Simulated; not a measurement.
Results of a calculation; reference values are marked as such.
Neutral livermorium, configuration [Rn] 5f14 6d10 7s2 7p4 (a chosen configuration; the ground configuration is not known). Code: a radial shooting solver on a logarithmic mesh with Libxc functionals. Model: scalar-relativistic Kohn-Sham, PBE, spin-polarised, spherical densities, point nucleus; open shells are filled with parallel spins first (spin-orbit coupling, left out, can overturn this in heavy ions).

X-ray form factor f0, the Fourier transform of the density (f0(0) = 116):

| sin(theta)/lambda (1/angstrom) | f0 (electrons) |
|---|---|
| 0.05 | 114.303 |
| 0.1 | 110.035 |
| 0.15 | 104.670 |
| 0.2 | 99.132 |
| 0.25 | 93.768 |
| 0.3 | 88.685 |
| 0.4 | 79.496 |
| 0.5 | 71.652 |
| 0.6 | 65.015 |
| 0.8 | 54.496 |
| 1 | 46.601 |
| 1.25 | 39.336 |
| 1.5 | 34.039 |
| 2 | 26.291 |

Timing: the calculation behind this took 0.45 s of wall time on one thread of Arm Neoverse V2. The host was shared, so the time is rough.
